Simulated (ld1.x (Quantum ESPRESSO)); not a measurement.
**Scattering properties, ultrasoft potential for fermium**

Fm (Z = 100), ultrasoft, made with ld1.x (Quantum ESPRESSO) 7.5 (PBE, scalar-relativistic). Core [Xe] 4f14, reference 5d10 5f11 6s2 6p6 6d1 7s2 7p0. Waves: 6s (bound): rcut 1.65, rcutus 2.10 bohr; 7s (bound): rcut 1.65, rcutus 2.10 bohr; 6p (bound): rcut 2.50, rcutus 2.80 bohr; 7p (bound, empty): rcut 2.50, rcutus 2.80 bohr; 5d (bound): rcut 0.95, rcutus 1.25 bohr; 6d (bound): rcut 0.95, rcutus 1.25 bohr; 5f (bound): rcut 1.15, rcutus 1.30 bohr; 5f channel at 3.25 Ry: rcut 1.15, rcutus 1.30 bohr. Local part: all-electron potential smoothed inside 2.45 bohr (lloc = -1). Core correction: Bessel-smoothed model core, default radius (core density twice the valence density). Augmentation charge: PSQ, inside the norm-conserving radii.

The phase is arctan(r·u′/u) with u = r·R(r), unwrapped; energies in Ry, scanned from -12 to 5 Ry. A pole is an energy at which the radial function vanishes at the test radius. The pseudo phase is shifted by a multiple of π to meet the all-electron one at the reference energy, and phase errors are pseudo minus all-electron; the curves can meet again beyond the range given. Levels narrower than the energy grid can be missing from the lists of poles.

Task: For each channel, where are the poles, and over which energies does the pseudopotential scatter like the atom?

Result:

```csv
channel,radius (bohr),reference energy (Ry),"poles, all-electron","poles, pseudo",unbroken range about the reference energy with phases within 0.05 rad,phase error 1 Ry above the reference energy (rad)
s,3.04,-0.36,"-4.71, 1.62","-4.71, 1.62",below 4.5,+0.000
p,3.04,-0.08,"-1.96, 3.46","-1.96, -0.79, 2.31",-0.6 to 0.3,-0.428
d,3.04,-0.12,0.67,0.68,below 2.4,+0.002
f,3.04,-0.72,"-0.68, 3.57","-0.68, 3.57",the whole range,+0.000
```

The ghost test of this file was not conclusive. Its overlap operator is not positive definite in a basis up to 400 Ry (lowest eigenvalue s -0.01, p -1.36), so the file is unfit for use: the generalised eigenproblem breaks down once the basis is large enough, and its test numbers describe a broken file.

Phases in the p channel:

| E (Ry) | all-electron | pseudo |
| --- | --- | --- |
| -12.00 | 1.473 | 4.615 |
| -11.52 | 1.471 | 4.613 |
| -11.04 | 1.469 | 4.611 |
| -10.56 | 1.466 | 4.609 |
| -10.08 | 1.464 | 4.606 |
| -9.60 | 1.461 | 4.604 |
| -9.12 | 1.458 | 4.601 |
| -8.64 | 1.454 | 4.597 |
| -8.16 | 1.451 | 4.594 |
| -7.68 | 1.447 | 4.590 |
| -7.20 | 1.442 | 4.585 |
| -6.72 | 1.437 | 4.581 |
| -6.24 | 1.431 | 4.575 |
| -5.76 | 1.425 | 4.569 |
| -5.28 | 1.417 | 4.562 |
| -4.80 | 1.407 | 4.553 |
| -4.32 | 1.396 | 4.542 |
| -3.84 | 1.380 | 4.529 |
| -3.36 | 1.359 | 4.509 |
| -2.88 | 1.320 | 4.473 |
| -2.40 | 1.178 | 4.343 |
| -1.92 | -1.612 | 1.536 |
| -1.44 | -1.767 | 1.397 |
| -0.96 | -1.838 | 1.373 |
| -0.48 | -1.925 | -1.944 |
| 0.00 | -2.083 | -2.084 |
| 0.48 | -2.497 | -2.610 |
| 0.96 | -3.593 | -4.008 |
| 1.44 | -4.270 | -4.491 |
| 1.92 | -4.493 | -4.644 |
| 2.40 | -4.597 | -4.724 |
| 2.88 | -4.660 | -4.781 |
| 3.36 | -4.704 | -4.830 |
| 3.84 | -4.741 | -4.883 |
| 4.32 | -4.776 | -4.948 |
| 4.80 | -4.812 | -5.043 |

Cost: the run behind this took 2.2 s (wall time) on one thread (processor not recorded).
